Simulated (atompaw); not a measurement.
# Pm (Z = 61) PAW (atompaw): all-electron and pseudo phase curves

- Element: promethium (Pm)
- Generator: atompaw 4.2.0.5
- Type: PAW
- Functional: PBE
- Relativity: scalar-relativistic
- Frozen core: [Xe]
- Valence charge: 7
- Reference configuration: 4f5 5d0 6s1.75 6p0.25
- Partial waves: 6s (bound); 6s channel at 3.6 Ry; 6p (bound); 6p channel at 0.85 Ry; 5d (bound, empty); 5d channel at 0.94 Ry; 4f (bound); 4f channel at 1.65 Ry
- Local potential: vpsmatchnc scheme with l = 4 at 0 Ry, radius 2.95 bohr
- Core correction: smooth core density matched at 2.15 bohr
- Augmentation charge: besselshape compensation charge, radius 2.25 bohr; PAW radius 3.00 bohr; waves and projectors: bloechl

The phase is arctan(r·u′/u) with u = r·R(r), unwrapped; energies in Ry, scanned from -2 to 5 Ry. A pole is an energy at which the radial function vanishes at the test radius. The pseudo phase is shifted by a multiple of π to meet the all-electron one at the reference energy, and phase errors are pseudo minus all-electron; the curves can meet again beyond the range given. Levels narrower than the energy grid can be missing from the lists of poles.

Task: For each channel, where are the poles, and over which energies does the pseudopotential scatter like the atom?

Result:

```
channel  radius (bohr)  reference energy (Ry)  poles, all-electron  poles, pseudo  unbroken range about the reference energy with phases within 0.05 rad  phase error 1 Ry above the reference energy (rad)
      s           3.02                  -0.27                 2.52           2.49                                                              below 4.5                                             -0.012
      p           3.02                  -0.10          -1.52, 3.76    -1.40, 4.06                                                             above -1.3                                             +0.000
      d           3.02                  -0.15                 0.65           0.65                                                              below 2.9                                             -0.000
      f           3.02                  -0.18          -0.13, 3.29    -0.13, 3.44                                                              below 4.2                                             +0.006
```

Note: ghost states, extra bound levels that the all-electron valence spectrum of the same l lacks: s at -44.4 eV, p at -21.0 eV. A true bound ghost makes a file unfit for plane-wave use.

Phases in the p channel:

```json
{"E (Ry)": "-2.00", "all-electron": "0.989", "pseudo": "1.194"}
{"E (Ry)": "-1.76", "all-electron": "-0.879", "pseudo": "0.866"}
{"E (Ry)": "-1.52", "all-electron": "-1.567", "pseudo": "-1.359"}
{"E (Ry)": "-1.28", "all-electron": "-1.688", "pseudo": "-1.657"}
{"E (Ry)": "-1.04", "all-electron": "-1.749", "pseudo": "-1.740"}
{"E (Ry)": "-0.80", "all-electron": "-1.794", "pseudo": "-1.791"}
{"E (Ry)": "-0.56", "all-electron": "-1.838", "pseudo": "-1.837"}
{"E (Ry)": "-0.32", "all-electron": "-1.886", "pseudo": "-1.886"}
{"E (Ry)": "-0.08", "all-electron": "-1.948", "pseudo": "-1.948"}
{"E (Ry)": "0.16", "all-electron": "-2.032", "pseudo": "-2.032"}
{"E (Ry)": "0.40", "all-electron": "-2.162", "pseudo": "-2.162"}
{"E (Ry)": "0.64", "all-electron": "-2.384", "pseudo": "-2.384"}
{"E (Ry)": "0.88", "all-electron": "-2.795", "pseudo": "-2.795"}
{"E (Ry)": "1.12", "all-electron": "-3.415", "pseudo": "-3.414"}
{"E (Ry)": "1.36", "all-electron": "-3.927", "pseudo": "-3.924"}
{"E (Ry)": "1.60", "all-electron": "-4.212", "pseudo": "-4.208"}
{"E (Ry)": "1.84", "all-electron": "-4.370", "pseudo": "-4.365"}
{"E (Ry)": "2.08", "all-electron": "-4.468", "pseudo": "-4.461"}
{"E (Ry)": "2.32", "all-electron": "-4.534", "pseudo": "-4.526"}
{"E (Ry)": "2.56", "all-electron": "-4.581", "pseudo": "-4.572"}
{"E (Ry)": "2.80", "all-electron": "-4.618", "pseudo": "-4.607"}
{"E (Ry)": "3.04", "all-electron": "-4.647", "pseudo": "-4.635"}
{"E (Ry)": "3.28", "all-electron": "-4.672", "pseudo": "-4.658"}
{"E (Ry)": "3.52", "all-electron": "-4.693", "pseudo": "-4.678"}
{"E (Ry)": "3.76", "all-electron": "-4.712", "pseudo": "-4.694"}
{"E (Ry)": "4.00", "all-electron": "-4.730", "pseudo": "-4.709"}
{"E (Ry)": "4.24", "all-electron": "-4.747", "pseudo": "-4.722"}
{"E (Ry)": "4.48", "all-electron": "-4.764", "pseudo": "-4.735"}
{"E (Ry)": "4.72", "all-electron": "-4.781", "pseudo": "-4.746"}
{"E (Ry)": "4.96", "all-electron": "-4.799", "pseudo": "-4.757"}
```

Timing: the atompaw run behind this needed 11 s on one thread (processor not recorded).
